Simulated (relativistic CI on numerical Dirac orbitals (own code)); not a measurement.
## Radial parameters of Fm XCVII

Calculated at this level of theory: Dirac-Coulomb-Breit CI, orbitals from a KLI potential per configuration, model QED (radiative potential, 1s self-energy scaled to tabulated hydrogen-like ionisation energies), unscaled Slater integrals (own radial code, finite nucleus).

Slater integrals F^k, G^k are unscaled and averaged over j, outside the closed core 1s2; ζ comes from projecting the Hamiltonian with its Breit term on Σ l·s of the shell.

- 2s 2p: G^1(2s,2p) = 2.268e+06, ζ(2p) = 3.3824e+07 cm⁻¹; <r>(2s) = 0.0478, <r^2>(2s) = 0.002773, <r>(2p) = 0.0449, <r^2>(2p) = 0.002505 (bohr units).
- 2p2: F^2(2p,2p) = 2.0205e+06, ζ(2p) = 3.3805e+07 cm⁻¹; <r>(2p) = 0.04492, <r^2>(2p) = 0.002508 (bohr units).
- 2p 3s: ζ(2p) = 3.4088e+07, G^1(2p,3s) = 239960 cm⁻¹; <r>(2p) = 0.04482, <r^2>(2p) = 0.002497, <r>(3s) = 0.1152, <r^2>(3s) = 0.01532 (bohr units).

Averages of the first 10 configurations, taken without configuration mixing, which lowers the lowest level and can move excited configurations by several eV; other configurations of the list can lie among them:

```csv
Configuration,Parity,States,Average energy above the lowest level (eV)
2s2,even,1,13.5
2s 2p,odd,12,4527.5
2p2,even,15,9137.8
2p 3s,odd,12,27622.5
2p 3p,even,36,28970.7
2s 3s,even,4,23053.0
2s 3p,odd,12,24413.0
2s 3d,even,20,25342.0
2s 4s,even,4,30779.7
2s 4p,odd,12,31340.9
```

The calculation behind this took 0.99 s of wall time on one thread (processor not recorded).
